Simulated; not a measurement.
`CCCBS` + `[CH3][In]([OH])[F]` → `C[O][In]([CH3])[F]` + `CCBS`  (substitution at a C–C bond)

Gas-phase electronic energies from the program, PBE0-D4/def2-TZVP geometries. CCSD(T)/CBS is the MP2 limit (def2-TZVPP, def2-QZVPP) plus CCSD(T) − MP2 in def2-TZVPP, frozen cores. This one scheme is used for every species. DFT in def2-TZVPP. B3LYP here is the variant with VWN-RPA as its local correlation; programs differ in this. Elements past krypton have def2 core potentials. For In outer-core shells are correlated without core-valence functions, which leaves a few kJ/mol of doubt a bond. Each species was taken in one conformer, which may not be the lowest.

Task: Is it downhill or uphill in electronic energy at CCSD(T)/CBS, and by how much? (Best estimate.)

Result: the program gave: Uphill: ΔE = +57.8 kJ/mol.

Task: What do these levels give: PBE-D4, r2SCAN-D4, B3LYP-D4, ωB97X-V, B2PLYP, r2SCAN, PBE0, CCSD/def2-TZVPP, MP2/def2-QZVPP, SCS-MP2/def2-QZVPP, HF/CBS(def2), MP2/CBS(def2)? (An estimate is asked.)

Result: The calculation gave: PBE-D4 53.0, r2SCAN-D4 53.0, B3LYP-D4 49.0, ωB97X-V 51.7, B2PLYP 49.4, r2SCAN 51.9, PBE0 52.1, CCSD/def2-TZVPP 53.9, MP2/def2-QZVPP 63.3, SCS-MP2/def2-QZVPP 56.6, HF/CBS(def2) 38.9, MP2/CBS(def2) 64.4 kJ/mol.

Largest T1 diagnostic among the species: 0.016.

In def2-TZVPP, CCSD(T) changes the Hartree–Fock value by +16.3 kJ/mol (the triples alone add +1.5 kJ/mol) and MP2 changes it by +22.9 kJ/mol. The D4 term adds +5.9 kJ/mol with B3LYP and +3.4 kJ/mol with PBE0; it sums over pairs of atoms, weighted by their polarisabilities, and B3LYP, whose exchange is more repulsive, gets the larger term.

Wall-clock times of runs on species here (8 to 14 atoms): PBE-D4/def2-TZVPP single point (4 runs), 2.5 to 3.7 s each on 2 to 4 threads; CCSD(T)/def2-TZVPP single point (4 runs), 2.9 s to 5.6 min each on 2 to 4 threads, plus one NVIDIA H100 GPU for one of the runs. They ran on Arm Neoverse V1 or Arm Neoverse V2 (where recorded). Some hosts and some GPUs were shared with other jobs. The program was a development build.
